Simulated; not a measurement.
Computed with an electronic-structure code on PBE0-D4/def2-TZVP structures; ΔE is electronic, products minus reactants. CCSD(T)/CBS adds triple-zeta CCSD(T) − MP2 to the extrapolated MP2 energy (def2 sets, frozen cores). DFT in def2-TZVPP. B3LYP here is the variant with VWN-RPA as its local correlation; programs differ in this. Each species was taken in one conformer, which may not be the lowest.

Reaction (ligand exchange at the Si–O bond): `CCO[SiH3]` + `O[SiH2]S` → `O[SiH2]S[SiH3]` + `CCO`

CCSD(T)/CBS gives +26.3 kJ/mol.

Another level gave +24.4 kJ/mol. Which?
A. B3LYP/def2-TZVPP
B. PBE-D4/def2-TZVPP
C. r2SCAN/def2-TZVPP
D. B3LYP-D4/def2-TZVPP

C. r2SCAN 24.4, PBE-D4 14.5, B3LYP-D4 29.7, B3LYP 34.6 kJ/mol.

Largest T1 diagnostic among the species: 0.012.

In def2-TZVPP, CCSD(T) changes the Hartree–Fock value by −15.2 kJ/mol (the triples alone add −3.0 kJ/mol) and MP2 changes it by −17.4 kJ/mol. The D4 term adds −5.0 kJ/mol with B3LYP and −2.6 kJ/mol with PBE0; it sums over pairs of atoms, weighted by their polarisabilities, and B3LYP, whose exchange is more repulsive, gets the larger term.

CCSD(T)/CBS has its own doubt, a few kJ/mol and more with outer-core shells, so smaller differences from it don't rank the levels.

Wall-clock times of runs on species here (7 to 12 atoms): PBE-D4/def2-TZVPP single point (4 runs), 2.1 to 4.4 s each; PBE0-D4/def2-TZVP vibrational analysis (3 runs), 63 s to 2 min each. They ran on 2 to 4 threads of AMD EPYC 7571 or Arm Neoverse V1 (where recorded). Some hosts were shared, so the times are rough. The program was a development build.
